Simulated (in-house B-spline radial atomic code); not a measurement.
Ra. Computed with a B-spline radial atomic code. Model: non-relativistic spherical atom: semilocal Troullier-Martins pseudo-atom, one channel per l, against all electrons, high spin, G0W0 and RPA with empty states to l = 8, local potential for every l without a channel, a model core (radius 0 = none) keeps its share of the functional.

The core holds an angular momentum without a channel of its own, so the local potential lets valence electrons into it.

Without relativity these are model numbers for so heavy an element.

What the tables leave out is listed at the end.

The pseudopotential gives back the lowest level of each angular momentum of its own functional in the configuration it was made in; a second state of the same l is only approximately right. Exact exchange, RPA and GW see the smooth pseudo-orbitals and miss the exchange with the core, for which the functional's share stands in. The column with an uncorrelated core keeps all orbitals and exact exchange, and so separates missing core correlation from pseudisation. Only the three outermost levels and the lowest empty one were computed. RPA here is direct RPA, with no exchange kernel, and its energies carry an (l + 1/2)⁻⁴ tail. A hybrid on a potential with a model core restores only its own semilocal share of the core's exchange.

Command:
```bash
python run_psgw.py task.json out
```
Settings (lengths in bohr, energies in hartree):
```
Z                      88
electrons              88
configuration          [Rn] 7s2
generated_in           [Rn] 7s2
functional             lda,vwn
core_shells            12
radius_factor          0.9
core_correction        False
ion_configuration      [Rn] 7s1
```

Run time, properties included: 2.6 min on 1 thread of Intel(R) Xeon(R) Platinum 8488C (Sapphire Rapids) (shared host).

Given: made with LDA VWN5; model core radius 0 bohr; local radius 0.932 bohr; mean-field start Hartree-Fock.

Valence shells of the generating configuration: 5d, 6s, 6p, 7s.

Channel: s 1.523, p 1.718, d 0.793 (radii in bohr).

Computed: largest level miss in the spin-unpolarised generating configuration 0.1 eV; valence RPA correlation energy all-electron orbitals -0.93026 hartree; valence RPA correlation energy pseudo -1.3519 hartree; all-electron RPA polarisability, core included 173.51 bohr³; ionisation by mean-field all-electron 3.9015 eV; ionisation by mean-field pseudo minus all 0.114 eV; ionisation by RPA pseudo minus all 0.142 eV.

```json
{"level": "7s", "occupied": "1", "mean-field all-electron (eV)": "-4.0483", "mean-field pseudo minus all (eV)": "-0.117", "G0W0 all-electron (eV)": "-4.9113", "G0W0 uncorrelated core minus all (eV)": "0.012", "G0W0 pseudo minus all (eV)": "-0.132", "exchange self-energy all-electron (eV)": "-5.3301", "exchange self-energy pseudo (eV)": "-5.3164"}
{"level": "6p", "occupied": "1", "mean-field all-electron (eV)": "-22.309", "mean-field pseudo minus all (eV)": "-1.14", "G0W0 all-electron (eV)": "-22.587", "G0W0 uncorrelated core minus all (eV)": "0.071", "G0W0 pseudo minus all (eV)": "-0.408", "exchange self-energy all-electron (eV)": "-21.181", "exchange self-energy pseudo (eV)": "-21.125"}
```

Question: What is the ionisation by RPA all-electron?

Answer: 4.6981 eV.

Question: What is the pseudo-atom RPA polarisability?

Answer: 165.05 bohr³.

Among the listed levels the largest G0W0 shift of the pseudo-atom is -0.41 eV, for 6p on the Hartree-Fock start, while leaving the core uncorrelated moves that level by +0.07 eV. So pseudisation and the lost core exchange, not the missing core correlation, make the error. Not in the tables (levels of low weight, unsolved or above zero; the highest and the empty levels are kept at any weight): the LDA start was refused, since an empty level lay at or below an occupied one; the PBE0 start was refused, since an empty level lay at or below an occupied one; on Hartree-Fock the G0W0 levels 6s (pseudo minus all -0.71 eV, weights 0.58 and 0.67).
